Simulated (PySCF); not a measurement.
## Substituent effects on chemical shifts

Parent skeleton `[NH2:1][Si:2]1([NH2:3])[CH2:4][CH2:5][CH2:6]1`; one hydrogen on atom 4 is replaced by X. Hydrogens on one atom are averaged.

Computed data (PySCF): coordinates at the GFN2-xTB level, shielding tensors at PBE0/pcSseg-1 (GIAO). Averaged over atoms made equivalent by symmetry, fast rotation or ring inversion, one computed conformer, no relativistic terms, no solvent.

Chemical shifts δ = σref − σ; NH3 for $^{15}$N (267.73 ppm); $^{29}$Si (349.16 ppm), $^{13}$C (186.93 ppm), $^{1}$H (31.72 ppm) against TMS, all at this level.

Q: Give δ (ppm) for X = NHSiH3, COO-, N(SiH3)2, CONH2, CHO, F, CH3, CH=NMe, OC2H5.

A: 
```
       X                             SMILES    N1   Si2    N3     C4    C5    C6  H(C4)  H(C5)  H(C6)
  NHSiH3           N[Si]1(N)CC[C@H]1N[SiH3]  27.3  -1.2  24.7   56.9  31.7  18.9   3.05   1.94   1.13
    COO-        N[Si]1(N)CC[C@@H]1C(=O)[O-]  26.3   3.2  42.0   57.0  20.8  20.1   2.80   1.87   0.88
N(SiH3)2  N[Si]1(N)CC[C@@H]1N([SiH3])[SiH3]  36.9  -1.5  30.4   64.7  26.0  19.5   3.30   1.91   1.22
   CONH2            NC(=O)[C@H]1CC[Si]1(N)N  28.6  -5.2  19.3   50.5  13.5  29.5   2.81   2.07   1.62
     CHO              N[Si]1(N)CC[C@@H]1C=O  29.3  -8.3  25.4   66.6  13.9  30.3   3.21   1.97   1.89
       F                N[Si]1(N)CC[C@@H]1F  18.7  -2.7  23.5  106.4  25.8  21.7   5.39   2.02   1.42
     CH3                 C[C@H]1CC[Si]1(N)N  26.5  -0.5  17.8   39.4  23.9  24.9   1.96   1.41   1.43
  CH=NMe           C/N=C\[C@@H]1CC[Si]1(N)N  22.1  -8.6  30.0   50.8  19.0  29.9   3.05   1.90   1.71
   OC2H5              CCO[C@@H]1CC[Si]1(N)N  31.6  -6.7  17.9   89.7  24.4  21.4   3.93   1.80   1.41
```

Q: Which position responds most, and to which substituents?

A: C4: from 39.4 ppm with CH3 to 106.4 ppm with F.

Experimental scales use liquid or dissolved standards, which lie at an offset from isolated NH3 (liquid NH3: subtract about 20 ppm).

Timing: 9 timed runs behind this (PBE0/pcSseg-1 NMR shielding; inputs of 16 to 24 atoms) took 54 s to 3.1 min of wall time each (median 1.8 min), on one thread of Arm Neoverse N1 or Intel Xeon at 2.5 GHz. The hosts were shared, so the times are rough.
